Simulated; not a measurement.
Species: the barium ion Ba2+. Configuration: [Xe] (the NIST ground configuration).

All-electron calculation, Dirac Kohn-Sham, PBE, spin-unpolarised, spherical densities, finite nucleus; Fermi nuclear charge, rms radius 4.8378 fm. Program: a radial shooting solver on a logarithmic mesh with Libxc functionals.

Energy parts (hartree):
part                       energy
total                  -8138.4279
kinetic                 8687.1774
electron-nucleus      -19767.2518
Hartree                 3139.5649
exchange-correlation    -197.9184

Orbitals (lengths in bohr, moments of r in powers of bohr; r(max) is where P^2 peaks):
orbital	occ.	eigenvalue (hartree)	r(max)	<1/r>	<r>
1s1/2	2	-1368.494	0.01642	60.70	0.02558
2s1/2	2	-216.6118	0.09302	14.25	0.1093
2p1/2	2	-204.0751	0.07107	14.23	0.09193
2p3/2	4	-190.0467	0.07614	12.99	0.09793
3s1/2	2	-46.08774	0.2665	5.121	0.2916
3p1/2	2	-40.82481	0.2531	5.033	0.2815
3p3/2	4	-38.11318	0.2642	4.724	0.2934
3d3/2	4	-28.87864	0.2133	4.585	0.2644
3d5/2	6	-28.30062	0.2165	4.506	0.2681
4s1/2	2	-9.41115	0.6254	2.102	0.6739
4p1/2	2	-7.49775	0.6375	1.997	0.6969
4p3/2	4	-6.93252	0.6616	1.897	0.7240
4d3/2	4	-3.80721	0.6909	1.671	0.7945
4d5/2	6	-3.71110	0.6989	1.646	0.8044
4f5/2	0	-0.38406	0.8195	0.9627	1.479
4f7/2	0	-0.37749	0.8259	0.9513	1.501
5s1/2	2	-1.68793	1.472	0.8096	1.633
5p1/2	2	-1.18927	1.623	0.7103	1.842
5p3/2	4	-1.11143	1.690	0.6768	1.920
5d3/2	0	-0.47828	2.290	0.4595	2.782
5d5/2	0	-0.47132	2.320	0.4532	2.817
6s1/2	0	-0.45336	3.610	0.3260	3.914

The highest occupied level is 5p3/2 at -30.244 eV. The electron density at the nucleus is 3.227e+05 e/bohr^3. For comparison, the ionisation energy in NIST's Atomic Spectra Database is 35.844 eV (measured). In exact Kohn-Sham theory the highest level is minus the ionisation energy, but local and semilocal functionals leave it too shallow, through self-interaction and a potential that decays too fast; potentials with the right tail come closer.

The calculation behind this took 0.13 s (wall time) on one thread (processor not recorded).
